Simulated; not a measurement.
A short molecular-dynamics run on C₂H₅BO₂ (`CBOC=O`).

```yaml
crystal:
  periodic: [false, false, false]
  atoms:
    - {symbol: C, position_ang: [-1.391296, -0.922216, 0.304238]}
    - {symbol: B, position_ang: [-0.265517, 0.144594, 0.314513]}
    - {symbol: O, position_ang: [0.678713, 0.110587, -0.694269]}
    - {symbol: C, position_ang: [1.803830, 0.863181, -0.672550]}
    - {symbol: O, position_ang: [2.351166, 1.256290, 0.306003]}
    - {symbol: H, position_ang: [-1.355968, -1.489163, 1.242483]}
    - {symbol: H, position_ang: [-1.336124, -1.622451, -0.530334]}
    - {symbol: H, position_ang: [-2.373708, -0.437547, 0.302960]}
    - {symbol: H, position_ang: [-0.189373, 1.016183, 1.128917]}
    - {symbol: H, position_ang: [2.161378, 1.029244, -1.698964]}
basis:
  gaussian: {orbitals: "6-31G*"}
hamiltonian: {xc: {name: PBE}, dispersion: d3bjatm}
md: {timestep: 1 fs, n_steps: 20, ensemble: nvt_nose_hoover, temperature: 1000, initial_velocities: maxwell_boltzmann, seed: 842}
```

```sh
$ dft run in.yaml --threads 2 --pin off --events-out ev --progress --plain --max-ram 4352MiB
```

```tsv
step	time (fs)	potential energy (eV)	kinetic (eV)	T (K)	conserved (eV)
0	0.0	-6918.7017	1.0341	1000	-6917.6676
1	1.0	-6918.5840	0.9242	894	-6917.6598
2	2.0	-6918.3830	0.7358	712	-6917.6472
3	3.0	-6918.2739	0.6253	605	-6917.6487
4	4.0	-6918.2444	0.5886	569	-6917.6559
5	5.0	-6918.1893	0.5330	515	-6917.6566
6	6.0	-6918.0854	0.4321	418	-6917.6538
7	7.0	-6917.9709	0.3213	311	-6917.6503
8	8.0	-6917.9017	0.2558	247	-6917.6467
9	9.0	-6917.9316	0.2859	276	-6917.6467
10	10.0	-6918.0572	0.4055	392	-6917.6530
11	11.0	-6918.1868	0.5294	512	-6917.6592
12	12.0	-6918.2329	0.5782	559	-6917.6571
13	13.0	-6918.2288	0.5825	563	-6917.6495
14	14.0	-6918.2778	0.6313	611	-6917.6504
15	15.0	-6918.3722	0.7204	697	-6917.6567
16	16.0	-6918.4243	0.7719	746	-6917.6583
17	17.0	-6918.4018	0.7519	727	-6917.6569
18	18.0	-6918.3233	0.6771	655	-6917.6544
19	19.0	-6918.2312	0.5898	570	-6917.6505
20	20.0	-6918.1830	0.5440	526	-6917.6492
```

Velocities are drawn at the set temperature; a run this short doesn't reach equilibrium.

Frames (Å, forces in eV/Å):

```xyz
10
time=0.0 fs
C    -1.391   -0.922    0.304    0.074    0.053   -0.025
B    -0.266    0.145    0.315   -0.124    0.040    0.196
O     0.679    0.111   -0.694   -0.500   -0.570   -0.480
C     1.804    0.863   -0.673   -0.226   -0.150   -1.110
O     2.351    1.256    0.306    0.993    0.696    1.628
H    -1.356   -1.489    1.242   -0.003   -0.186    0.294
H    -1.336   -1.622   -0.530    0.007   -0.243   -0.274
H    -2.374   -0.438    0.303   -0.321    0.145    0.003
H    -0.189    1.016    1.129    0.010    0.188    0.169
H     2.161    1.029   -1.699    0.090    0.026   -0.403
10
time=1.0 fs
C    -1.384   -0.927    0.293   -1.052    0.657    0.994
B    -0.279    0.159    0.333    0.578   -0.688   -0.982
O     0.684    0.105   -0.695   -1.031   -0.330   -0.032
C     1.804    0.867   -0.676   -0.899   -0.786   -0.001
O     2.350    1.254    0.300    1.249    1.036    2.392
H    -1.349   -1.510    1.237   -0.011    0.073    0.013
H    -1.369   -1.632   -0.520    0.154   -0.425   -0.763
H    -2.396   -0.426    0.323    0.557   -0.331   -0.022
H    -0.178    1.009    1.134   -0.041    0.573    0.532
H     2.193    1.017   -1.642    0.496    0.222   -2.131
10
time=2.0 fs
C    -1.377   -0.931    0.282   -1.820    0.922    1.713
B    -0.291    0.174    0.350    1.132   -1.285   -1.905
O     0.688    0.100   -0.695   -1.415   -0.068    0.298
C     1.803    0.871   -0.679   -1.336   -1.230    0.664
O     2.349    1.252    0.295    1.379    1.292    2.943
H    -1.342   -1.530    1.231   -0.013    0.304   -0.233
H    -1.401   -1.645   -0.517    0.263   -0.393   -0.965
H    -2.414   -0.417    0.342    1.127   -0.655   -0.078
H    -0.167    1.008    1.145   -0.082    0.820    0.769
H     2.229    1.007   -1.606    0.764    0.294   -3.205
10
time=3.0 fs
C    -1.372   -0.934    0.273   -2.240    0.815    1.965
B    -0.303    0.187    0.366    1.567   -1.614   -2.449
O     0.692    0.095   -0.695   -1.668    0.191    0.531
C     1.802    0.874   -0.681   -1.055   -1.360    0.173
O     2.349    1.251    0.291    1.367    1.435    3.192
H    -1.336   -1.547    1.223   -0.002    0.453   -0.378
H    -1.430   -1.662   -0.523    0.370   -0.088   -0.816
H    -2.421   -0.415    0.361    1.359   -0.806   -0.140
H    -0.157    1.015    1.162   -0.139    0.811    0.759
H     2.273    1.000   -1.600    0.441    0.163   -2.837
10
time=4.0 fs
C    -1.368   -0.937    0.265   -2.362    0.484    1.830
B    -0.313    0.199    0.379    1.918   -1.660   -2.613
O     0.695    0.090   -0.695   -1.811    0.433    0.689
C     1.799    0.875   -0.684   -0.146   -1.260   -0.940
O     2.350    1.251    0.290    1.209    1.446    3.071
H    -1.329   -1.560    1.212    0.026    0.493   -0.396
H    -1.456   -1.680   -0.538    0.493    0.375   -0.447
H    -2.414   -0.420    0.379    1.276   -0.799   -0.187
H    -0.148    1.029    1.187   -0.228    0.544    0.491
H     2.321    0.994   -1.622   -0.374   -0.056   -1.500
10
time=5.0 fs
C    -1.367   -0.940    0.259   -2.172    0.121    1.484
B    -0.322    0.209    0.390    2.191   -1.535   -2.524
O     0.696    0.085   -0.694   -1.863    0.653    0.792
C     1.796    0.876   -0.687    0.877   -1.081   -1.709
O     2.351    1.252    0.291    0.918    1.329    2.588
H    -1.322   -1.568    1.197    0.069    0.418   -0.288
H    -1.477   -1.694   -0.556    0.616    0.815   -0.052
H    -2.396   -0.433    0.395    0.885   -0.637   -0.203
H    -0.141    1.049    1.217   -0.335    0.136    0.072
H     2.365    0.988   -1.658   -1.186   -0.219   -0.163
10
time=6.0 fs
C    -1.367   -0.942    0.254   -1.635   -0.158    1.061
B    -0.329    0.218    0.399    2.372   -1.379   -2.338
O     0.697    0.080   -0.693   -1.842    0.852    0.857
C     1.794    0.875   -0.691    1.692   -0.893   -1.810
O     2.353    1.254    0.293    0.540    1.114    1.840
H    -1.315   -1.572    1.179    0.129    0.240   -0.076
H    -1.492   -1.700   -0.575    0.711    1.106    0.237
H    -2.369   -0.452    0.409    0.186   -0.322   -0.166
H    -0.137    1.070    1.247   -0.431   -0.273   -0.360
H     2.398    0.980   -1.695   -1.721   -0.289    0.755
10
time=7.0 fs
C    -1.369   -0.944    0.249   -0.797   -0.304    0.657
B    -0.333    0.225    0.406    2.448   -1.282   -2.164
O     0.696    0.076   -0.692   -1.765    1.032    0.897
C     1.794    0.874   -0.697    2.223   -0.723   -1.395
O     2.356    1.256    0.296    0.133    0.847    0.963
H    -1.306   -1.574    1.160    0.198   -0.002    0.191
H    -1.500   -1.696   -0.591    0.756    1.200    0.361
H    -2.340   -0.474    0.421   -0.743    0.106   -0.067
H    -0.138    1.088    1.274   -0.491   -0.587   -0.709
H     2.414    0.969   -1.726   -1.962   -0.287    1.267
10
time=8.0 fs
C    -1.371   -0.947    0.246    0.084   -0.243    0.403
B    -0.335    0.232    0.410    2.412   -1.277   -2.053
O     0.694    0.073   -0.689   -1.642    1.194    0.920
C     1.795    0.872   -0.705    2.463   -0.592   -0.675
O     2.358    1.259    0.300   -0.242    0.570    0.079
H    -1.296   -1.575    1.143    0.264   -0.245    0.428
H    -1.501   -1.681   -0.605    0.744    1.091    0.303
H    -2.318   -0.496    0.432   -1.617    0.509    0.062
H    -0.143    1.101    1.295   -0.504   -0.770   -0.929
H     2.412    0.955   -1.744   -1.961   -0.237    1.462
10
time=9.0 fs
C    -1.373   -0.950    0.242    0.569    0.133    0.485
B    -0.335    0.237    0.413    2.270   -1.363   -2.016
O     0.692    0.070   -0.687   -1.481    1.334    0.930
C     1.798    0.870   -0.712    2.391   -0.516    0.246
O     2.361    1.262    0.303   -0.543    0.314   -0.727
H    -1.282   -1.579    1.130    0.304   -0.410    0.540
H    -1.495   -1.654   -0.615    0.677    0.802    0.064
H    -2.312   -0.512    0.445   -1.983    0.670    0.131
H    -0.153    1.106    1.306   -0.469   -0.814   -1.010
H     2.391    0.939   -1.748   -1.735   -0.150    1.358
10
time=10.0 fs
C    -1.374   -0.953    0.239    0.417    0.805    0.997
B    -0.334    0.241    0.415    2.032   -1.532   -2.051
O     0.688    0.068   -0.684   -1.290    1.448    0.930
C     1.803    0.868   -0.720    1.964   -0.500    1.397
O     2.363    1.266    0.307   -0.746    0.095   -1.411
H    -1.266   -1.587    1.123    0.299   -0.443    0.462
H    -1.482   -1.621   -0.625    0.569    0.390   -0.313
H    -2.325   -0.522    0.458   -1.598    0.491    0.060
H    -0.168    1.104    1.307   -0.390   -0.723   -0.949
H     2.353    0.922   -1.739   -1.257   -0.031    0.879
10
time=11.0 fs
C    -1.376   -0.955    0.237   -0.150    1.508    1.757
B    -0.330    0.244    0.414    1.714   -1.774   -2.147
O     0.684    0.067   -0.680   -1.074    1.523    0.920
C     1.810    0.865   -0.726    1.176   -0.531    2.855
O     2.364    1.269    0.309   -0.842   -0.080   -1.953
H    -1.247   -1.600    1.119    0.242   -0.345    0.210
H    -1.464   -1.583   -0.637    0.445   -0.018   -0.692
H    -2.353   -0.527    0.472   -0.716    0.106   -0.123
H    -0.186    1.094    1.300   -0.275   -0.499   -0.750
H     2.303    0.904   -1.722   -0.519    0.110   -0.076
10
time=12.0 fs
C    -1.377   -0.955    0.236   -0.736    1.921    2.360
B    -0.325    0.245    0.411    1.335   -2.065   -2.280
O     0.679    0.067   -0.675   -0.841    1.546    0.898
C     1.817    0.861   -0.730    0.189   -0.574    4.470
O     2.366    1.273    0.311   -0.836   -0.210   -2.335
H    -1.226   -1.615    1.118    0.145   -0.170   -0.129
H    -1.442   -1.546   -0.657    0.330   -0.263   -0.852
H    -2.388   -0.531    0.485    0.214   -0.272   -0.323
H    -0.207    1.080    1.285   -0.137   -0.162   -0.430
H     2.248    0.887   -1.705    0.338    0.249   -1.380
10
time=13.0 fs
C    -1.379   -0.955    0.237   -1.102    1.910    2.462
B    -0.318    0.244    0.407    0.915   -2.348   -2.387
O     0.673    0.068   -0.670   -0.591    1.508    0.859
C     1.825    0.857   -0.731   -0.613   -0.593    5.512
O     2.366    1.276    0.311   -0.733   -0.288   -2.519
H    -1.204   -1.633    1.116    0.032    0.013   -0.447
H    -1.416   -1.511   -0.684    0.228   -0.266   -0.625
H    -2.421   -0.538    0.495    0.915   -0.524   -0.466
H    -0.229    1.065    1.266    0.004    0.237   -0.045
H     2.197    0.873   -1.702    0.944    0.353   -2.343
10
time=14.0 fs
C    -1.382   -0.953    0.241   -1.175    1.585    2.022
B    -0.311    0.241    0.400    0.470   -2.522   -2.359
O     0.667    0.069   -0.665   -0.309    1.405    0.781
C     1.832    0.853   -0.727   -0.948   -0.589    5.072
O     2.366    1.279    0.309   -0.540   -0.303   -2.461
H    -1.181   -1.650    1.109   -0.072    0.151   -0.668
H    -1.388   -1.479   -0.718    0.115   -0.102   -0.067
H    -2.445   -0.550    0.500    1.307   -0.627   -0.528
H    -0.252    1.051    1.247    0.127    0.596    0.301
H     2.154    0.862   -1.721    1.026    0.407   -2.093
10
time=15.0 fs
C    -1.386   -0.949    0.245   -0.947    1.140    1.248
B    -0.303    0.236    0.391   -0.001   -2.467   -2.064
O     0.661    0.072   -0.659    0.028    1.247    0.631
C     1.839    0.848   -0.719   -1.024   -0.592    3.286
O     2.366    1.282    0.306   -0.264   -0.244   -2.143
H    -1.158   -1.665    1.096   -0.150    0.215   -0.756
H    -1.359   -1.447   -0.752   -0.027    0.077    0.585
H    -2.456   -0.568    0.501    1.379   -0.589   -0.504
H    -0.273    1.043    1.231    0.222    0.793    0.483
H     2.122    0.855   -1.760    0.783    0.421   -0.767
10
time=16.0 fs
C    -1.391   -0.945    0.251   -0.417    0.706    0.373
B    -0.296    0.229    0.380   -0.514   -2.113   -1.429
O     0.655    0.075   -0.653    0.437    1.042    0.378
C     1.844    0.843   -0.708   -1.176   -0.618    1.138
O     2.366    1.285    0.302    0.082   -0.110   -1.598
H    -1.137   -1.679    1.075   -0.190    0.195   -0.709
H    -1.331   -1.415   -0.780   -0.190    0.168    1.103
H    -2.455   -0.591    0.496    1.115   -0.424   -0.393
H    -0.292    1.043    1.219    0.298    0.755    0.432
H     2.096    0.852   -1.807    0.555    0.398    0.706
10
time=17.0 fs
C    -1.396   -0.940    0.257    0.411    0.329   -0.454
B    -0.289    0.220    0.368   -1.082   -1.503   -0.501
O     0.649    0.079   -0.646    0.912    0.798    0.012
C     1.849    0.837   -0.696   -1.480   -0.662   -0.713
O     2.366    1.287    0.297    0.469    0.086   -0.899
H    -1.118   -1.691    1.048   -0.191    0.098   -0.549
H    -1.304   -1.381   -0.798   -0.350    0.145    1.367
H    -2.443   -0.619    0.488    0.494   -0.147   -0.197
H    -0.308    1.050    1.212    0.366    0.516    0.189
H     2.076    0.853   -1.847    0.450    0.341    1.745
10
time=18.0 fs
C    -1.400   -0.935    0.263    1.453    0.023   -1.124
B    -0.282    0.210    0.356   -1.689   -0.763    0.578
O     0.644    0.084   -0.640    1.424    0.522   -0.449
C     1.853    0.831   -0.685   -1.845   -0.701   -2.096
O     2.366    1.290    0.291    0.854    0.310   -0.148
H    -1.101   -1.702    1.016   -0.159   -0.053   -0.316
H    -1.281   -1.346   -0.803   -0.486    0.022    1.339
H    -2.426   -0.648    0.478   -0.418    0.193    0.061
H    -0.320    1.062    1.206    0.430    0.183   -0.127
H     2.061    0.857   -1.870    0.436    0.264    2.281
10
time=19.0 fs
C    -1.404   -0.929    0.268    2.394   -0.164   -1.495
B    -0.278    0.198    0.344   -2.277   -0.016    1.648
O     0.639    0.089   -0.633    1.923    0.230   -0.958
C     1.855    0.824   -0.676   -2.164   -0.693   -2.982
O     2.366    1.293    0.285    1.178    0.510    0.533
H    -1.085   -1.713    0.980   -0.115   -0.215   -0.066
H    -1.262   -1.311   -0.795   -0.576   -0.179    1.011
H    -2.413   -0.675    0.468   -1.312    0.486    0.309
H    -0.329    1.076    1.199    0.480   -0.135   -0.402
H     2.049    0.863   -1.871    0.469    0.176    2.402
10
time=20.0 fs
C    -1.405   -0.924    0.271    2.715   -0.188   -1.418
B    -0.275    0.187    0.334   -2.756    0.654    2.571
O     0.636    0.093   -0.628    2.347   -0.065   -1.453
C     1.855    0.816   -0.669   -2.356   -0.593   -3.286
O     2.367    1.296    0.279    1.383    0.629    1.033
H    -1.071   -1.726    0.944   -0.088   -0.329    0.143
H    -1.248   -1.277   -0.778   -0.607   -0.431    0.400
H    -2.412   -0.698    0.461   -1.669    0.605    0.447
H    -0.333    1.088    1.188    0.502   -0.370   -0.574
H     2.042    0.871   -1.849    0.530    0.087    2.137
```

Run time 18 s (2 threads of an Intel Xeon Platinum 8488C on a shared host); peak host memory 0.47 GiB.
